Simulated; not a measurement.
Sr4+, 34 electrons, occupied as [Ar] 3d10 4s2 4p4. All-electron calculation, scalar-relativistic Kohn-Sham, HCTH/407, spin-unpolarised, spherical densities, finite nucleus; Fermi nuclear charge, rms radius 4.224 fm. Program: a radial shooting solver on a logarithmic mesh with Libxc functionals.

X-ray form factor f0, the Fourier transform of the density (f0(0) = 34):

sin(theta)/lambda (1/angstrom),f0 (electrons)
0.05,33.661
0.1,32.699
0.15,31.257
0.2,29.525
0.25,27.686
0.3,25.880
0.4,22.651
0.5,19.990
0.6,17.726
0.8,13.870
1,10.815
1.25,8.246
1.5,6.774
2,5.312

Time and hardware: the calculation behind this took 0.1 s of wall time on one thread of Arm Neoverse V2. The host was shared with other jobs, which can slow a run.
